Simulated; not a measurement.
Polarisabilities and homonuclear dispersion coefficients (atomic units). All-electron calculation, scalar-relativistic Kohn-Sham, LB94 model potential, spin-polarised, spherical densities, finite nucleus; open shells are filled with parallel spins first (spin-orbit coupling, left out, can overturn this in heavy ions); Fermi nuclear charge, rms radius of each element as measured or else 0.836 A^(1/3) + 0.57 fm. Program: a radial shooting solver on a logarithmic mesh with Libxc functionals. Response by self-consistent Sternheimer equations with the Hartree and adiabatic LDA kernel, the relativistic mass of each level held fixed and spin-orbit coupling left out. For heavy and open-shell atoms this level of theory can miss by tens of per cent. "Uncoupled" leaves out the induced potential. Quadrupole and octupole values are given only where no p, d or f shell is open.

\begin{tabular}{lrrrrr}
species & configuration & alpha1 (bohr^3) & alpha1, uncoupled & C6 & recommended alpha1 \\ \hline
I2+ & [Kr] 4d10 5s2 5p3 & 13.50 & 22.24 & 93.67 & - \\
Al & [Ne] 3s2 3p1 & 57.23 & 84.16 & 480.0 & 57.8 +/- 1 \\
S & [Ne] 3s2 3p4 & 19.94 & 30.26 & 136.4 & 19.4 +/- 0.1 \\
P2+ & [Ne] 3s2 3p1 & 8.864 & 14.89 & 31.23 & - \\
Bh & [Rn] 5f14 6d5 7s2 & 44.03 & 91.23 & 540.3 & 38 +/- 4 \\
Mo & [Kr] 4d5 5s1 & 58.19 & 99.62 & 565.1 & 87 +/- 6 \\
\end{tabular}

Recommended values: Schwerdtfeger and Nagle, table of static dipole polarisabilities (2023 update), measured or computed.

Run times: 6 timed runs behind this took 0.4 to 4 s of wall time each (median 0.79 s), on one thread (processor not recorded).
